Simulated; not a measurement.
`[CH3][Mo](=[NH])(=[NH])[Cl]`. Total charge 0; spin multiplicity 1. Correlated methods include outer-core shells of Mo, which these sets cover unevenly. Mo takes the def2 core potential.

```xyz
10

C    -0.318    1.454   -0.320
Mo   -0.118   -0.491    0.447
N    -0.670   -1.491   -0.837
N     1.578   -0.671    0.659
Cl   -1.286   -0.821    2.381
H     0.239    1.610   -1.243
H    -1.382    1.626   -0.508
H     0.049    2.148    0.443
H    -0.554   -2.233   -1.516
H     2.463   -1.132    0.493
```

Q: Give the diagnostics of a CCSD(T)/def2-TZVPP run (frozen core, the Gaussian-basis code of the program). (Best estimate.)

A: Computed: T1 = 0.0213, largest single amplitude 0.058, largest double 0.036, (T) share of the correlation energy 5.9 %, 14 CCSD cycles. The RHF solution is unstable towards an unrestricted one. T1 lies over the customary mark of 0.02 for closed shells; compounds of d metals often pass it without a breakdown.
